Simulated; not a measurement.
Input (PBE/def2-TZVP):

Input:
```yaml
crystal:
  periodic: [false, false, false]
  atoms:
    - {symbol: Pb, position_ang: [-0.00000000, -0.00000000, -0.40746333]}
    - {symbol: Cl, position_ang: [0.00000000, 0.00000000, 1.96541136]}
basis:
  gaussian:
    orbitals: def2-TZVP
hamiltonian:
  xc: {name: PBE}
total_charge: 1
relax: {f_tol: 0.003, max_steps: 100}
```

Output:

```
WARN dft: RAYON_NUM_THREADS=1 ignored (pool sized by the plan → 1); use --threads N
Functional definition: PBE
integrals: 0.02 GiB planned
638 factors; their error is unknown
mean field: 0.18 GiB planned
mean field evaluation 1: about -17752.5967 eV, gradient 5.8e1 eV
mean field evaluation 2: about -17610.1713 eV, gradient 1.7e2 eV
mean field evaluation 4: about -17760.5443 eV, gradient 1.8e1 eV
mean field evaluation 8: about -17761.4769 eV, gradient 2.7e-1 eV
mean field evaluation 16: about -17761.4776 eV, gradient 5.9e-5 eV
mean field -17761.47760055 eV, -652.7222626583 hartree, gradient 5.9e-5 eV, S^2 0.000000; 0 other end points of the search recorded, 0 dependent functions left out
the calculation of the forces begins
reference -17761.47763400 eV, -652.7222638877 hartree; 19, 19 occupied and 68, 68 virtual orbitals, 638 factors
relax step   1: F+E_penalty+E_count = -17761.47760055 eV  Δ(F+E_penalty+E_count) = +0.000e0 eV  max|allowed force component| = 1.029e-2 eV/Å  Δτ_max = 0.0000 Å  (27 SCF iters, accepted)
these checks for a lower state are left out or cut short: starts, cluster_reference, orbital_swaps, neighbouring_geometries, increment
integrals: 0.02 GiB planned
638 factors; their error is unknown
mean field: 0.18 GiB planned
mean field -17761.47760321 eV, -652.7222627559 hartree, gradient 2.7e-5 eV, S^2 0.000000; 0 other end points of the search recorded, 0 dependent functions left out
the calculation of the forces begins
reference -17761.47763667 eV, -652.7222639857 hartree; 19, 19 occupied and 68, 68 virtual orbitals, 638 factors
relax step   2: F+E_penalty+E_count = -17761.47760321 eV  Δ(F+E_penalty+E_count) = -2.656e-6 eV  max|allowed force component| = 5.021e-3 eV/Å  Δτ_max = 0.0005 Å  (20 SCF iters, accepted)
these checks for a lower state are left out or cut short: starts, cluster_reference, orbital_swaps, neighbouring_geometries, increment
integrals: 0.02 GiB planned
638 factors; their error is unknown
mean field: 0.18 GiB planned
mean field -17761.47760404 eV, -652.7222627865 hartree, gradient 1.3e-5 eV, S^2 0.000000; 0 other end points of the search recorded, 0 dependent functions left out
the calculation of the forces begins
reference -17761.47763750 eV, -652.7222640161 hartree; 19, 19 occupied and 68, 68 virtual orbitals, 638 factors
relax step   3: F+E_penalty+E_count = -17761.47760404 eV  Δ(F+E_penalty+E_count) = -8.322e-7 eV  max|allowed force component| = 4.605e-6 eV/Å  Δτ_max = 0.0002 Å  (19 SCF iters, accepted)
integrals: 0.02 GiB planned
638 factors; their error is unknown
mean field: 0.18 GiB planned
mean field evaluation 32: about -17760.5432 eV, gradient 1.8e1 eV
mean field -17761.47760404 eV, -652.7222627865 hartree, gradient 1.5e-5 eV, S^2 0.000000; 1 other end points of the search recorded, 0 dependent functions left out
the calculation of the forces begins
reference -17761.47763750 eV, -652.7222640161 hartree; 19, 19 occupied and 68, 68 virtual orbitals, 638 factors
Total energy: -17761.47763750 eV, -652.7222640161 hartree
Atom 0 at     0.000000     0.000000    -0.407802 Å, force    -0.000000    -0.000000    -0.000005 eV/Å
Atom 1 at    -0.000000    -0.000000     1.965750 Å, force    -0.000000     0.000000     0.000005 eV/Å
Dipole moment:    -0.000000    -0.000000    -0.555064 e Å
```
